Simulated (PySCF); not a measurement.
A species of formula C5H10GeSi has this rotational fingerprint, computed with PBE0-D3(BJ)/def2-SVP geometry optimisation, gas phase (PySCF):

| Item | Value |
| --- | --- |
| Rotational constants | A = 2289, B = 657.2, C = 534.3 MHz |
| Dipole components | \|μa\| = 0.19 D, \|μb\| = 0.24 D, \|μc\| = 0.62 D |
| Inertial defect | -43.95 u·Å² |
| κ | -0.86 |

Question: Which structure is it? (One computed conformer of each.)
A. `[CH:1]#[C:2]/[CH:3]=[CH:4]/[GeH2:5][CH2:6][SiH3:7]` with C3–C4–Ge5–C6 116°, C4–Ge5–C6–Si7 57°
B. `[CH:1]#[C:2][Si@@H:3]([CH:4]=[CH2:5])[CH2:6][GeH3:7]` with C2–Si3–C4–C5 126°, C2–Si3–C6–Ge7 56°
C. `[CH2:1]=[CH:2][SiH2:3][C:4]#[C:5][GeH2:6][CH3:7]` with C1–C2–Si3–C4 -1°
D. `[CH2:1]=[C:2]([CH3:3])[GeH2:4][C:5]#[C:6][SiH3:7]` with C1–C2–Ge4–C5 125°
E. `[CH:1]#[C:2][C@H:3]([GeH3:4])[SiH2:5][CH:6]=[CH2:7]` with C2–C3–Si5–C6 -179°, C3–Si5–C6–C7 113°
F. `[CH2:1]=[C:2]([CH3:3])[SiH2:4][C:5]#[C:6][GeH3:7]` with C1–C2–Si4–C5 1°

Answer: A. It is C#C/C=[CH]/[GeH2][CH2][SiH3], an asymmetric top, point group C1. The candidates at the same level (rigid rotor, commonest isotopes):

| SMILES | A (MHz) | B (MHz) | C (MHz) | μa (D) | μb (D) | μc (D) | Δ (u·Å²) | point group | rotor |
| --- | --- | --- | --- | --- | --- | --- | --- | --- | --- |
| C=C(C)[SiH2]C#[C][GeH3] | 4635 | 398.1 | 370.7 | 0.11 | 0.66 | 0.01 | -15.44 | – | near-prolate asymmetric top |
| C=[C](C)[GeH2][C]#C[SiH3] | 2723 | 588.5 | 522.4 | 0.84 | 0.59 | 0.11 | -76.97 | C1 | near-prolate asymmetric top |
| C#C[C@H]([GeH3])[SiH2]C=C | 1729 | 939.6 | 646.2 | 0.79 | 0.80 | 0.52 | -48.06 | C1 | asymmetric top |
| C=C[SiH2]C#[C][GeH2][CH3] | 3244 | 478.2 | 450.2 | 0.66 | 1.17 | 0.41 | -90.04 | C1 | near-prolate asymmetric top |
| C#C/C=[CH]/[GeH2][CH2][SiH3] | 2289 | 657.2 | 534.3 | 0.19 | 0.24 | 0.62 | -43.95 | C1 | asymmetric top |
| C#C[Si@@H](C=C)[CH2][GeH3] | 1945 | 771.6 | 587.0 | 0.57 | 0.51 | 0.75 | -53.85 | C1 | asymmetric top |

`C#C[C@H]([GeH3])[SiH2]C=C` has B 43 % too high; `C#C[Si@@H](C=C)[CH2][GeH3]` has B 17 % too high; `C=C(C)[SiH2]C#[C][GeH3]` has A 102 % too high; `C=[C](C)[GeH2][C]#C[SiH3]` has A 19 % too high; `C=C[SiH2]C#[C][GeH2][CH3]` has A 42 % too high. No structure here is proved a minimum.

Cost: 6 timed runs behind this (PBE0-D3(BJ)/def2-SVP geometry optimisation; inputs of 17 atoms) took 77 s to 4.5 min of wall time each (median 3.6 min), on one thread of Arm Neoverse N1 or Arm Neoverse V1 (where recorded). Some hosts were shared with other jobs.
